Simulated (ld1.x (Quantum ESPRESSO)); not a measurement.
## Which change was made? (Ra, TM)

ld1.x (Quantum ESPRESSO) 7.5 input, shortened:

```
&input
   title='Ra', zed=88., rel=1, dft='PBE', iswitch=3,
   config='[Rn] 6d0 7s2 7p0'
 /
 &inputp
   pseudotype=2, tm=.true., lloc=-1, rcloc=3.40,
   nlcc=.true., new_core_ps=.true., rcore=2.85
 /
3
7S  1  0   2.00   0.00  4.20  4.20  0.0
6P  2  1   6.00   0.00  2.90  2.90  0.0
6D  3  2   0.00   0.00  3.70  3.70  0.0
 &test
   configts(1)='6p6 6d0 7s2 7p0'
 /
```

Cutoffs, loose and tight: the cutoffs (Ry, on a coarse ladder) from which the occupation-weighted sum of valence levels, in a spherical-Bessel basis at the reference potential, stays within 10 and 1 mRy of its value at 400 Ry. They do not see the model core or the augmentation charge, which bear on the density cutoff. Test errors are all-electron minus pseudo excitation energies from the reference, over the configurations 6p6 6d0 7s1 7p0; 6p6 6d0 7s0 7p0; 6p6 6d0 7s1.5 7p0; 6p5 6d0 7s2 7p0; 6p6 6d0.5 7s1.5 7p0; 6p6 6d0 7s0 7p1; 6p6 6d0 7s1 7p1; variants that change the core or the reference have their own tests. The largest error is taken over the tests solved by every variant that gives reliable tests at all, those not shown here included: 6p6 6d0 7s0 7p0; 6p6 6d0 7s0 7p1; 6p6 6d0 7s1 7p0; 6p6 6d0 7s1 7p1; 6p6 6d0 7s1.5 7p0; 6p6 6d0.5 7s1.5 7p0.

The base gives: outcome: generated; cutoff, loose: 15 Ry; cutoff, tight: 18 Ry; bound ghosts: s; largest test error (meV): +152.

**Question.** After one change the result is: outcome: generated; cutoff, loose: 8 Ry; cutoff, tight: 10 Ry; bound ghosts: s; largest test error (meV): +166. Which change was it?
A. wave 6p (bound): rc 2.90 bohr becomes 6p (bound): rc 2.00 bohr
B. wave 6p (bound): rc 2.90 bohr becomes 6p (bound): rc 3.66 bohr
C. wave 6p (bound): rc 2.90 bohr becomes 6p (bound): rc 2.26 bohr

**Answer.** B. The others give: wave 6p (bound): rc 2.90 bohr becomes 6p (bound): rc 2.26 bohr → outcome: generated; cutoff, loose: 25 Ry; cutoff, tight: 40 Ry; bound ghosts: s; largest test error (meV): +143 | wave 6p (bound): rc 2.90 bohr becomes 6p (bound): rc 2.00 bohr → outcome: generated; cutoff, loose: 35 Ry; cutoff, tight: 45 Ry; bound ghosts: s; largest test error (meV): +141.

Time and hardware: 4 timed runs behind this took 2.6 to 3.9 s of wall time each, on one thread (processor not recorded).
